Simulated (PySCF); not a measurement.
¹⁵N chemical shifts

[PySCF 2.14.0 with density-fitted response routines: shieldings: GIAO PBE0/pcSseg-1; GFN2-xTB geometry; a single conformation; non-relativistic Hamiltonian; fast rotation and ring inversion assumed for equivalent nuclei; no solvent]

Shieldings were converted by a linear fit to measured shifts: ¹⁵N: δ = -148.07 − 0.921σ (rms 6.3 ppm, 71 shifts vs CH3NO2, solution or neat liquid). A few per cent of atoms miss by over 2 rms, more outside the fitted compound classes.

Problem. Give the ¹⁵N shifts of `CN(C)[C@]12C=C(F)[C@]3(C#N)[C@H]1[C@@H]32`, `N#C/C=C(\F)[SiH2]N`, `Fc1ccccc1N1CCC=N1`, `Cc1ccc2oncc2c1`.

Solution. 
```json
{"compound": "[CH3:1][N:2]([CH3:3])[C@:4]12[CH:5]=[C:6]([F:7])[C@:8]3([C:9]#[N:10])[C@H:11]1[C@H:12]23", "environment": "N10: nitrile nitrogen", "δ (ppm)": "-113.1"}
{"compound": "[CH3:1][N:2]([CH3:3])[C@:4]12[CH:5]=[C:6]([F:7])[C@:8]3([C:9]#[N:10])[C@H:11]1[C@H:12]23", "environment": "N2: amine nitrogen", "δ (ppm)": "-354.8"}
{"compound": "[N:1]#[C:2]/[CH:3]=[C:4](\\[F:5])[SiH2:6][NH2:7]", "environment": "N1: nitrile nitrogen", "δ (ppm)": "-86.5"}
{"compound": "[N:1]#[C:2]/[CH:3]=[C:4](\\[F:5])[SiH2:6][NH2:7]", "environment": "N7: nitrogen bonded to Si, 2 H", "δ (ppm)": "-389.5"}
{"compound": "[F:1][c:2]1[cH:3][cH:4][cH:5][cH:6][c:7]1[N:8]1[CH2:9][CH2:10][CH:11]=[N:12]1", "environment": "N12: imine nitrogen", "δ (ppm)": "-51.9"}
{"compound": "[F:1][c:2]1[cH:3][cH:4][cH:5][cH:6][c:7]1[N:8]1[CH2:9][CH2:10][CH:11]=[N:12]1", "environment": "N8: nitrogen bonded to O or N", "δ (ppm)": "-238.6"}
{"compound": "Cc1ccc2oncc2c1", "environment": "pyridine-type nitrogen of an azole", "δ (ppm)": "-1.1"}
```

Time and hardware: 4 timed runs behind this (PBE0/pcSseg-1 NMR shielding; inputs of 12 to 21 atoms) needed 36 s to 1.7 min of wall time each, on one thread of Arm Neoverse N1 (where recorded). Some hosts were shared with other jobs.
